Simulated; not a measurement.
Calculated with an electronic-structure code (gas phase, PBE0-D4/def2-TZVP geometries, no zero-point term in ΔE). CCSD(T)/CBS adds triple-zeta CCSD(T) − MP2 to the extrapolated MP2 energy (def2 sets, frozen cores). Functionals use def2-TZVPP. B3LYP here is the variant with VWN-RPA as its local correlation; programs differ in this. One conformer a species, not always the lowest. Close contacts that the SMILES don't draw, and that count in the energies: Cl···Al 2.53 Å in `[AlH2][SiH2][SiH2]Cl`.

Consider the redistribution: `C[SiH](C)[AlH][NH2]` + `[AlH2][SiH2][SiH2]Cl` → `[NH2][AlH][SiH2][SiH2]Cl` + `C[SiH](C)[AlH2]`.

`C[SiH](C)[AlH][NH2]`:

Z-matrix (Å, degrees):
```
C
Si 1 1.886
H 1 1.093 2 110.9
H 1 1.093 2 111.2 3 120.0
H 1 1.093 2 111.0 3 -119.9
C 2 1.886 1 109.6 3 56.3
Al 2 2.458 1 111.5 3 -178.5
H 2 1.499 1 107.5 3 -59.8
H 6 1.092 2 111.2 1 -177.9
H 6 1.093 2 110.6 1 -57.9
H 6 1.093 2 111.1 1 62.0
N 7 1.773 2 117.8 1 4.6
H 7 1.592 2 126.6 1 -175.1
H 12 1.008 7 125.1 2 179.5
H 12 1.007 7 124.8 2 0.1
```

`[AlH2][SiH2][SiH2]Cl`:

Z-matrix (Å, degrees):
```
Al
Cl 1 2.531
Si 1 2.475 2 85.1
H 1 1.586 2 100.5 3 -117.5
H 1 1.587 2 100.4 3 116.6
Si 2 2.160 1 89.8 3 -3.0
H 3 1.490 1 121.2 2 112.0
H 3 1.490 1 120.4 2 -105.9
H 6 1.484 2 102.8 1 127.3
H 6 1.484 2 102.9 1 -119.5
```

`[NH2][AlH][SiH2][SiH2]Cl`:

```xyz
12

N    -1.321   -1.915    0.110
Al    0.157   -1.685   -0.823
Si    1.380    0.394   -0.383
Si   -0.076    1.998    0.490
Cl   -1.070    1.162    2.113
H    -1.934   -2.712    0.045
H    -1.653   -1.267    0.808
H     0.580   -2.793   -1.873
H     2.000    0.988   -1.605
H     2.472    0.211    0.618
H    -1.118    2.389   -0.494
H     0.584    3.229    0.994
```

`C[SiH](C)[AlH2]`:

Cartesian coordinates in Å:
```
C -1.420 -0.856 -0.719
Si 0.199 0.062 -0.426
C -0.150 1.782 0.259
Al 1.786 -1.215 0.958
H -1.242 -1.841 -1.156
H -1.965 -1.000 0.218
H -2.065 -0.294 -1.400
H 0.864 0.236 -1.760
H -0.794 2.345 -0.421
H -0.652 1.725 1.228
H 0.775 2.347 0.396
H 2.894 -0.484 1.841
H 1.771 -2.809 0.982
```

**Question.** Is it downhill or uphill in electronic energy at CCSD(T)/CBS, and by how much? (An estimate is asked.)

**Answer.** Computed: Uphill: ΔE = +4.0 kcal/mol.

**Question.** What do these levels give: r2SCAN-D4, PBE0-D4, B3LYP-D4, B2PLYP, PBE, HF/def2-TZVPP, MP2/def2-TZVPP, SCS-MP2/def2-TZVPP, CCSD/def2-TZVPP, CCSD(T)/def2-TZVPP, SCS-MP2/def2-QZVPP, MP2/CBS(def2)? (An estimate is asked.)

**Answer.** The calculation gave: r2SCAN-D4 4.7, PBE0-D4 4.7, B3LYP-D4 3.1, B2PLYP 3.2, PBE 4.7, HF/def2-TZVPP -0.2, MP2/def2-TZVPP 4.4, SCS-MP2/def2-TZVPP 3.5, CCSD/def2-TZVPP 3.2, CCSD(T)/def2-TZVPP 4.0, SCS-MP2/def2-QZVPP 3.5, MP2/CBS(def2) 4.4 kcal/mol.

Largest T1 diagnostic among the species: 0.013.

In def2-TZVPP, CCSD(T) changes the Hartree–Fock value by +4.2 kcal/mol (the triples alone add +0.8 kcal/mol) and MP2 changes it by +4.6 kcal/mol.

Wall times of runs on species here (10 to 15 atoms): PBE0-D4/def2-TZVPP single point (4 runs), 3.3 to 6 s each; r2SCAN-D4/def2-TZVPP single point (4 runs), 5 to 8 s each; B3LYP-D4/def2-TZVPP single point (4 runs), 5.5 to 8.5 s each; PBE0-D4/def2-TZVP relaxation (4 runs), 33 to 67 s each; PBE0-D4/def2-TZVP vibrational analysis (2 runs), 3.6 min each; CCSD(T)/def2-TZVPP single point (4 runs), 1.9 to 21 min each. They ran on 2 to 4 threads of Arm Neoverse V1 or Arm Neoverse V2 (where recorded). Some hosts were shared with other jobs. The program was a development build.
